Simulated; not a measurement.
Final energies of [CaCl]+ ([Cl][Ca+]) in kcal/mol relative to the state "singlet", each level at its own relaxed geometry (unnamed code in def2-TZVP; correlated levels with the program's default frozen cores; open shells unrestricted; singlets unrestricted at r2SCANh, unrestricted at CAM-B3LYP, restricted at MP2, restricted at CCSD(T)). These are local relaxations, not a global search.

The multiplicity alone is fixed; the levels may sit in different spatial states of the open shells.

CCSD(T) started from a stationary point reached with r2SCANh/def2-TZVP; MP2 started from a stationary point reached with r2SCANh/def2-TZVP, and so inherits that basin.

The structure taken as zero, at frozen-core CCSD(T)/def2-TZVP:

```xyz
2

Ca    -0.6808    -0.6942    -0.6693
Cl     0.6808     0.6942     0.6693
```
Charge +1, spin multiplicity 1.

```tsv
state	ends at CCSD(T) as	r2SCANh	CAM-B3LYP	MP2	CCSD(T)
triplet	bonds of the start (C∞v)	97.0	91.0	88.0	84.3
singlet	bonds of the start (C∞v)	0.0	0.0	0.0	0.0
```

Frozen core orbitals: 10, fewer than the noble-gas cores hold.
